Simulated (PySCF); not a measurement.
# Spinor energies of Hs⁸⁰⁺ (hassium, charge +80)

Start: [Ar] 3d10. Calculated with PySCF 2.14 in an uncontracted even-tempered set (17 s from 12 bohr⁻², ratio 2.6; 15 p from 15 bohr⁻², ratio 2.6; 10 d from 15 bohr⁻², ratio 2.6; 5 f from 15 bohr⁻², ratio 2.8): generalised Hartree-Fock with the X2C-1e Hamiltonian and a Gaussian nucleus; spin-orbit coupling (SO) screened by Boettger's factors.

| spinor shell | electrons | ε, screened SO (eV) | weight of nominal j (screened SO) | rms radius, screened SO (bohr) |
| --- | --- | --- | --- | --- |
| 1s1/2 | 2 | -180225.5 | 1.000 | 0.0116 |
| 2s1/2 | 2 | -40912.0 | 1.000 | 0.0474 |
| 2p1/2 | 2 | -39897.1 | 1.000 | 0.0389 |
| 3s1/2 | 2 | -14951.5 | 1.000 | 0.120 |
| 3p1/2 | 2 | -14500.1 | 1.000 | 0.113 |
| 3p3/2 | 4 | -12257.8 | 1.000 | 0.134 |
| 3d3/2 | 4 | -11617.3 | 1.000 | 0.115 |
| 3d5/2 | 6 | -11206.8 | 1.000 | 0.120 |

Where does 2p3/2 lie, and what is the 2p spin-orbit splitting (screened SO)?

At -31041.9 eV, 8855.2 eV above 2p1/2.

```tsv
quantity	screened SO
E (hartree)	-36123.07207
M_J	0
⟨J²⟩	0.000
⟨L²⟩	0.382
⟨S²⟩	0.382
```

Breit and QED terms are absent; they matter most for the inner s and p1/2 levels.

Densities and radii are taken from the X2C orbitals without a picture-change correction, which distorts them close to the nucleus.

Cost: the PySCF run behind this took 17 s (wall time) on one thread of Arm Neoverse V1. The host was shared, so the time is rough. Work shared with other runs, such as the integrals, isn't counted.
